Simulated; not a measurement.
**Two structures, one formula**

The two ends of one reaction step of CH$_{6}$AlFS, singlet (PBE0-D4/def2-TZVP).

A:

```csv
atom,x (Å),y (Å),z (Å)
Al1,-0.0222,0.1139,0.6038
H2,-1.3454,-1.5133,-0.6716
C3,1.4329,0.0510,-0.6667
F4,-0.2075,-1.0622,1.7528
H5,-1.7060,-0.8719,-0.8299
S6,-1.3411,1.8466,0.7732
H7,1.1921,0.6043,-1.5783
H8,1.6798,-0.9770,-0.9436
H9,2.3359,0.5004,-0.2424
H10,-2.0185,1.3082,1.8025
```

B:

| atom | x (Å) | y (Å) | z (Å) |
| --- | --- | --- | --- |
| Al1 | -0.0240 | -0.7618 | 0.2723 |
| H2 | -1.1438 | -1.6745 | -0.3964 |
| C3 | 1.5071 | -0.0792 | -0.7239 |
| F4 | 0.1376 | -0.9494 | 1.9283 |
| H5 | -2.3090 | 1.1710 | -0.3938 |
| S6 | -1.4315 | 1.3739 | 0.6040 |
| H7 | 1.2091 | 0.3387 | -1.6912 |
| H8 | 2.2237 | -0.8799 | -0.9350 |
| H9 | 2.0453 | 0.6981 | -0.1740 |
| H10 | -2.2145 | 0.7630 | 1.5096 |

Program: an electronic-structure code. Basis: def2-TZVPP. Cores are frozen in the correlated methods. B3LYP uses VWN-RPA correlation.

(1) Which structure is lower at CCSD(T), and by how much? (An estimate is asked for; the value comes from the calculation.)

No T1 diagnostic of these runs exceeds 0.011.

Answers

(1) Computed: A, by 12.40 kcal/mol (electronic energy, against the other). By their contacts, A is a complex of CH₄AlFS ([CH3][Al]([F])[SH]) + H₂ and B is CH₆AlFS ([CH3][AlH]([F])[SH2]).

All methods give the same order:

```json
{"method": "SPW92", "E(B) − E(A) (kcal/mol)": "10.89"}
{"method": "PBE-D4", "E(B) − E(A) (kcal/mol)": "12.91"}
{"method": "BLYP-D4", "E(B) − E(A) (kcal/mol)": "12.89"}
{"method": "r2SCAN-D4", "E(B) − E(A) (kcal/mol)": "13.50"}
{"method": "B97M-V", "E(B) − E(A) (kcal/mol)": "10.73"}
{"method": "PBE0-D4", "E(B) − E(A) (kcal/mol)": "12.41"}
{"method": "B3LYP-D4", "E(B) − E(A) (kcal/mol)": "12.41"}
{"method": "r2SCAN0-D4", "E(B) − E(A) (kcal/mol)": "13.03"}
{"method": "BHLYP-D4", "E(B) − E(A) (kcal/mol)": "11.72"}
{"method": "CAM-B3LYP-D4", "E(B) − E(A) (kcal/mol)": "11.44"}
{"method": "wB97X-V", "E(B) − E(A) (kcal/mol)": "11.75"}
{"method": "wB97M-V", "E(B) − E(A) (kcal/mol)": "12.58"}
{"method": "B2PLYP", "E(B) − E(A) (kcal/mol)": "12.91"}
{"method": "PBE-QIDH", "E(B) − E(A) (kcal/mol)": "12.75"}
{"method": "RPA on PBE", "E(B) − E(A) (kcal/mol)": "10.86"}
{"method": "HF", "E(B) − E(A) (kcal/mol)": "11.16"}
{"method": "MP2", "E(B) − E(A) (kcal/mol)": "14.09"}
{"method": "CCSD", "E(B) − E(A) (kcal/mol)": "11.89"}
{"method": "CCSD(T)", "E(B) − E(A) (kcal/mol)": "12.40"}
```

Labels in which every atom is bracketed show which atoms are joined, not bond orders.

For scale, one of the runs: CCSD(T)/def2-TZVPP, 230 basis functions (an equivalent command: `dft run in.yaml --threads 4`). Time: 84 s of wall clock on 4 CPU threads; the host was shared. Peak host memory: 3.8 GiB.
